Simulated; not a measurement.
Problem. Predict a relaxed structure of FeCpI(PF3)2 (C5H5F6FeIP2), charge 0, singlet, at PBE0-D4/def2-SVP.

Solution. 
```csv
atom,x (Å),y (Å),z (Å)
Fe1,-0.083,0.136,0.268
C2,1.893,-0.475,0.467
C3,1.411,-0.710,-0.864
C4,0.305,-1.589,-0.783
C5,0.092,-1.908,0.600
C6,1.079,-1.225,1.353
H7,2.732,0.159,0.749
H8,1.819,-0.289,-1.782
H9,-0.279,-1.955,-1.627
H10,-0.683,-2.559,1.002
H11,1.156,-1.221,2.438
I12,-0.776,1.254,2.508
P13,-2.094,0.092,-0.233
F14,-3.065,-0.857,0.582
F15,-2.482,-0.461,-1.677
F16,-2.998,1.385,-0.263
P17,0.339,2.033,-0.454
F18,-0.725,3.197,-0.475
F19,0.804,2.156,-1.974
F20,1.557,2.834,0.165
```
Point group Cs (tolerance 0.1 Å). The metal has 8 neighbours: C 2.08 Å, C 2.06 Å, C 2.06 Å, C 2.08 Å, C 2.09 Å, I 2.60 Å, P 2.07 Å, P 2.07 Å. This is one stationary point.

In the def2 sets I takes a core potential; there is no spin–orbit coupling. The restricted singlet is unstable towards broken spin symmetry in Hartree–Fock (as tested in another run); at PBE0-D4/def2-SVP this wasn't settled.

Run time: the PBE0-D4/def2-SVP relaxation behind this (20 atoms in its input) took 99 s of wall time on 6 threads of Intel Xeon at 2.7 GHz. The command was `dft run in.yaml --threads 6 --pin off --events-out ev --progress --plain --max-ram 7833MiB`. The host was shared, and the program was a development build.
